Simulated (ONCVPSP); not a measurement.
## Building the ONCV potential for Ac (Z = 89) (LDA (Perdew-Wang 92), non-relativistic).

The input file (ONCVPSP 4.0.1):

```
# ATOM AND REFERENCE CONFIGURATION
# atsym  z   nc   nv     iexc    psfile
  Ac 89.00   14    4  -001012      upf
#
#   n    l    f
    1    0    2.00
    2    0    2.00
    2    1    6.00
    3    0    2.00
    3    1    6.00
    3    2   10.00
    4    0    2.00
    4    1    6.00
    4    2   10.00
    4    3   14.00
    5    0    2.00
    5    1    6.00
    5    2   10.00
    6    0    2.00
    6    1    6.00
    6    2    1.00
    7    0    1.00
    7    1    1.00
#
# PSEUDOPOTENTIAL AND OPTIMIZATION
# lmax
    3
#
#   l,   rc,      ep,       ncon, nbas, qcut
    0    4.00    0.00    4    7    1.30
    1    3.55    0.00    5    8    3.20
    2    3.05    0.00    4    7    3.60
    3    3.25    0.03    4    7    3.10
#
# LOCAL POTENTIAL
# lloc, lpopt,  rc(5),   dvloc0
    4    5    2.35   -1.00
#
# VANDERBILT-KLEINMAN-BYLANDER PROJECTORs
# l, nproj, debl
    0    2    3.70
    1    2    2.90
    2    2    3.40
    3    2    1.70
#
# MODEL CORE CHARGE
# icmod, fcfact, rcfact
    0    0.00    0.00
#
# LOG DERIVATIVE ANALYSIS
# epsh1, epsh2, depsh
   -2.00    5.00    0.02
#
# OUTPUT GRID
# rlmax, drl
    6.00    0.01
#
# TEST CONFIGURATIONS
# ncnf
    4
# nvcnf
#   n    l    f
    4
    6    1    6.00
    6    2    1.00
    7    0    2.00
    7    1    0.00
#
    4
    6    1    6.00
    6    2    1.00
    7    0    1.00
    7    1    0.00
#
    4
    6    1    6.00
    6    2    1.00
    7    0    0.00
    7    1    0.00
#
    4
    6    1    6.00
    6    2    2.00
    7    0    1.00
    7    1    0.00
#
```

Command:

```bash
oncvpspnr.x < Ac.dat > Ac.out
```

Resulting log (shortened: citation, most of the input echo, consistency checks and plot data are left out):

```
ONCVPSP  (Optimized Norm-Conservinng Vanderbilt PSeudopotential)
scalar-relativistic version 4.0.1

#   n    l    f        energy (Ha)
    1    0    2.00    -3.4431399E+03
    2    0    2.00    -5.9265577E+02
    2    1    6.00    -5.7279603E+02
    3    0    2.00    -1.4735395E+02
    3    1    6.00    -1.3768773E+02
    3    2   10.00    -1.1957508E+02
    4    0    2.00    -3.6191503E+01
    4    1    6.00    -3.1795114E+01
    4    2   10.00    -2.3603875E+01
    4    3   14.00    -1.2311493E+01
    5    0    2.00    -7.7461388E+00
    5    1    6.00    -6.0981516E+00
    5    2   10.00    -3.2557192E+00
    6    0    2.00    -1.2293750E+00
    6    1    6.00    -7.7634665E-01
    6    2    1.00    -1.6427639E-01
    7    0    1.00    -1.4478153E-01
    7    1    1.00    -6.9743027E-02

Reference configufation results
  iterations    27
  all-electron total energy (Ha)   -2.37163780D+04

Begin loop to  construct optimized pseudo wave functions
and semi-local pseudopoentials for all angular momenta

   Wellstate for l =  0  n = 12
     eigenvalue =   3.5552
     asymptotic potential =   4.0552
     half-point radius =  7.0504

Calculating optimized projector #   1

 for l=   0

    Fraction of norm inside rc  0.340035
    Optimizing pswf for qcut=   1.30 a_B^-1,  ecut=   0.84 Ha
    Residual kinetic energy error=  4.40D-03 Ha

    Energy error per electron        Cutoff
         Ha          eV             Ha
         0.01000     0.27211        0.61
         0.00100     0.02721        2.02
         0.00010     0.00272        5.42
         0.00001     0.00027        6.84

Calculating optimized projector #   2

 for l=   0

    Fraction of norm inside rc  0.144926
    Optimizing pswf for qcut=   1.30 a_B^-1,  ecut=   0.84 Ha
    Residual kinetic energy error=  9.21D-01 Ha

    Energy error per electron        Cutoff
         Ha          eV             Ha
         0.01000     0.27211        9.04
         0.00100     0.02721       11.12
         0.00010     0.00272       13.82
         0.00001     0.00027       18.93

Calculating optimized projector #   1

 for l=   1

    Fraction of norm inside rc  0.972896
    Optimizing pswf for qcut=   3.20 a_B^-1,  ecut=   5.14 Ha
    Residual kinetic energy error=  8.89D-06 Ha

    Energy error per electron        Cutoff
         Ha          eV             Ha
         0.01000     0.27211        2.78
         0.00100     0.02721        3.64
         0.00010     0.00272        4.41
         0.00001     0.00027        5.77

Calculating optimized projector #   2

 for l=   1

    Fraction of norm inside rc  0.082031
    Optimizing pswf for qcut=   3.20 a_B^-1,  ecut=   5.14 Ha
    Residual kinetic energy error=  1.55D-05 Ha

    Energy error per electron        Cutoff
         Ha          eV             Ha
         0.01000     0.27211        2.02
         0.00100     0.02721        3.03
         0.00010     0.00272        3.87
         0.00001     0.00027        7.58

   Wellstate for l =  2  n = 10
     eigenvalue =   3.2357
     asymptotic potential =   3.7357
     half-point radius =  5.7343

Calculating optimized projector #   1

 for l=   2

    Fraction of norm inside rc  0.562768
    Optimizing pswf for qcut=   3.60 a_B^-1,  ecut=   6.47 Ha
    Residual kinetic energy error=  2.44D-06 Ha

    Energy error per electron        Cutoff
         Ha          eV             Ha
         0.01000     0.27211        3.04
         0.00100     0.02721        4.13
         0.00010     0.00272        5.03
         0.00001     0.00027        5.83

Calculating optimized projector #   2

 for l=   2

    Fraction of norm inside rc  0.146327
    Optimizing pswf for qcut=   3.60 a_B^-1,  ecut=   6.47 Ha
    Residual kinetic energy error=  9.07D-04 Ha

    Energy error per electron        Cutoff
         Ha          eV             Ha
         0.01000     0.27211        5.41
         0.00100     0.02721        6.34
         0.00010     0.00272       21.74
         0.00001     0.00027       26.07

WARNING wellstate: localized bound state found for n= 5 l= 3
WARNING this state with energy -0.24075680
WARNING will be used for the first projector

   Wellstate for l =  3  n =  8
     eigenvalue =   1.4592
     asymptotic potential =   1.9592
     half-point radius =  6.4335

Calculating optimized projector #   1

 for l=   3

    Fraction of norm inside rc  0.967909
    Optimizing pswf for qcut=   3.11 a_B^-1,  ecut=   4.82 Ha
    Residual kinetic energy error=  2.35D-01 Ha

    Energy error per electron        Cutoff
         Ha          eV             Ha
         0.01000     0.27211       17.37
         0.00100     0.02721       20.37
         0.00010     0.00272       27.84
         0.00001     0.00027       44.62

Calculating optimized projector #   2

 for l=   3

    Fraction of norm inside rc  0.222013
    Optimizing pswf for qcut=   3.11 a_B^-1,  ecut=   4.82 Ha
    Residual kinetic energy error=  6.60D-01 Ha

    Energy error per electron        Cutoff
         Ha          eV             Ha
         0.01000     0.27211       21.70
         0.00100     0.02721       25.78
         0.00010     0.00272       32.26
         0.00001     0.00027       43.56

Construct Vanderbilt / Kleinmman-Bylander projectors

B matrix Hermiticity error, ll=   0
   1   2   -2.4613E-07

  Orthonormal projector coefficients  6.9391E+00  1.0434E+00

B matrix Hermiticity error, ll=   1
   1   2    5.2633E-10

  Orthonormal projector coefficients  2.8176E+00  4.7911E-01

B matrix Hermiticity error, ll=   2
   1   2    6.1963E-09

  Orthonormal projector coefficients  2.9816E+00  6.1922E-01

B matrix Hermiticity error, ll=   3
   1   2    1.3374E-07

  Orthonormal projector coefficients -3.7512E+00 -2.8248E+00

Pseudoatom total energy  -17.845376

Diagnostic tests using Vanderbilt-Kleinman-Bylander pseudopotentials
  1 or more projectors used as specified by nproj input data

   l    rcore       rmatch      e in        delta e   norm test  slope test

   0   4.0071035   4.1287678  -0.1447815   0.0000000   0.9999999   1.0000050
   0   4.0071035   4.1287678   3.5552185   0.0000001   0.9999981   0.9999981

   1   3.5552566   3.6632018  -0.7763467   0.0000000   1.0000000   1.0000000
   1   3.5552566   3.6632018  -0.0697430   0.0000000   1.0000000   1.0000000

   2   3.0614095   3.1543605  -0.1642764   0.0000000   1.0000000   1.0000000
   2   3.0614095   3.1543605   3.2357236  -0.0000001   0.9999997   0.9999997

   3   3.2501338   3.3488149  -0.2407568  -0.0000013   0.9999876   0.9999854
   3   3.2501338   3.3488149   1.4592432  -0.0000001   0.9999999   0.9999999

 Testing for bound ghosts
   n   l    E NL Schr. Eq   E Basis Diag.   E Cutoff

       0                       -0.507383     11.61  WARNING - GHOST(-)
   1   0       -0.144782       -0.144362     11.61

   2   1       -0.776347       -0.776346     24.17
   3   1       -0.069743       -0.062152     24.17

   3   2       -0.164276       -0.163677     27.51

       3                       -0.240616     28.20  WARNING - GHOST(-)

 Testing for highly-localized positive-energy ghosts
       l    <radius>/rc     E Basis Diag.   E Cutoff

       0        0.637355        3.283079     11.61  WARNING - GHOST(+)

Test configuration 0

   n   l     f        eae           eps        diff
   1   0  2.0000-3443.13986467
   2   0  2.0000 -592.65577177
   2   1  6.0000 -572.79603042
   3   0  2.0000 -147.35394788
   3   1  6.0000 -137.68772802
   3   2 10.0000 -119.57507741
   4   0  2.0000  -36.19150280
   4   1  6.0000  -31.79511388
   4   2 10.0000  -23.60387493
   4   3 14.0000  -12.31149275
   5   0  2.0000   -7.74613883
   5   1  6.0000   -6.09815156
   5   2 10.0000   -3.25571920
   6   0  2.0000   -1.22937503
   6   1  6.0000   -0.77634665   -0.77634665    0.00D+00
   6   2  1.0000   -0.16427639   -0.16427639    2.11D-09
   7   0  1.0000   -0.14478153   -0.14478153    0.00D+00
   7   1  1.0000   -0.06974303   -0.06974303    0.00D+00

    Total energies and differences
      AE_ref= -2.37163780D+04  AE_tst= -2.37163780D+04  dif=  0.00D+00
      PS_ref= -1.78453763D+01  PS_tst= -1.78453763D+01  dif= -7.11D-15
      PSP excitation error=  7.11D-15

Test configuration 1

   n   l     f        eae           eps        diff
   1   0  2.0000-3443.10649716
   2   0  2.0000 -592.62242025
   2   1  6.0000 -572.76271018
   3   0  2.0000 -147.32050061
   3   1  6.0000 -137.65428849
   3   2 10.0000 -119.54165048
   4   0  2.0000  -36.15804752
   4   1  6.0000  -31.76166120
   4   2 10.0000  -23.57042493
   4   3 14.0000  -12.27803858
   5   0  2.0000   -7.71283722
   5   1  6.0000   -6.06487649
   5   2 10.0000   -3.22252377
   6   0  2.0000   -1.19683207
   6   1  6.0000   -0.74440485   -0.74715602   -2.75D-03
   6   2  1.0000   -0.13777200   -0.13861404   -8.42D-04
   7   0  2.0000   -0.12661576   -0.12662109   -5.33D-06

    Total energies and differences
      AE_ref= -2.37163780D+04  AE_tst= -2.37164515D+04  dif= -7.36D-02
      PS_ref= -1.78453763D+01  PS_tst= -1.79188992D+01  dif= -7.35D-02
      PSP excitation error= -3.29D-05

Test configuration 2

   n   l     f        eae           eps        diff
   1   0  2.0000-3443.30755883
   2   0  2.0000 -592.82317107
   2   1  6.0000 -572.96347144
   3   0  2.0000 -147.52127591
   3   1  6.0000 -137.85506484
   3   2 10.0000 -119.74240927
   4   0  2.0000  -36.35876158
   4   1  6.0000  -31.96237319
   4   2 10.0000  -23.77113042
   4   3 14.0000  -12.47874742
   5   0  2.0000   -7.91317869
   5   1  6.0000   -6.26516495
   5   2 10.0000   -3.42264118
   6   0  2.0000   -1.39543399
   6   1  6.0000   -0.94205641   -0.94273920   -6.83D-04
   6   2  1.0000   -0.32424370   -0.32435251   -1.09D-04
   7   0  1.0000   -0.28692705   -0.28678910    1.38D-04

    Total energies and differences
      AE_ref= -2.37163780D+04  AE_tst= -2.37162462D+04  dif=  1.32D-01
      PS_ref= -1.78453763D+01  PS_tst= -1.77136549D+01  dif=  1.32D-01
      PSP excitation error=  1.28D-05

Test configuration 3

   n   l     f        eae           eps        diff
   1   0  2.0000-3443.54062995
   2   0  2.0000 -593.05576143
   2   1  6.0000 -573.19607718
   3   0  2.0000 -147.75386595
   3   1  6.0000 -138.08765847
   3   2 10.0000 -119.97498501
   4   0  2.0000  -36.59119986
   4   1  6.0000  -32.19480781
   4   2 10.0000  -24.00355551
   4   3 14.0000  -12.71117818
   5   0  2.0000   -8.14485874
   5   1  6.0000   -6.49674161
   5   2 10.0000   -3.65389097
   6   0  2.0000   -1.62348466
   6   1  6.0000   -1.16805692   -1.16532616    2.73D-03
   6   2  1.0000   -0.53302167   -0.53159192    1.43D-03

    Total energies and differences
      AE_ref= -2.37163780D+04  AE_tst= -2.37158744D+04  dif=  5.04D-01
      PS_ref= -1.78453763D+01  PS_tst= -1.73421658D+01  dif=  5.03D-01
      PSP excitation error=  3.10D-04

Test configuration 4

psatom: WARNING lschvkbb convergence error n,l,iter=   1   0  30
ea(ii),et,emin,emax -1.247736E-01 -1.372509E-01 -1.372509E-01 -1.372509E-01
run_config: WARNING for fully non-local PS atom, stg. 1
 WARNING no output for configuration 5
```

oncvpspnr.x prints “scalar-relativistic version” in its banner although the run is non-relativistic.

Note: ghosts flagged at negative energy: s at -13.8 eV (a further GHOST(-) flag falls on a real empty level of the atom); GHOST(+) flagged for s at 89.3 eV. A true bound ghost makes a file unfit for plane-wave use.

The run took about 5.3 s on one core of a shared server CPU.
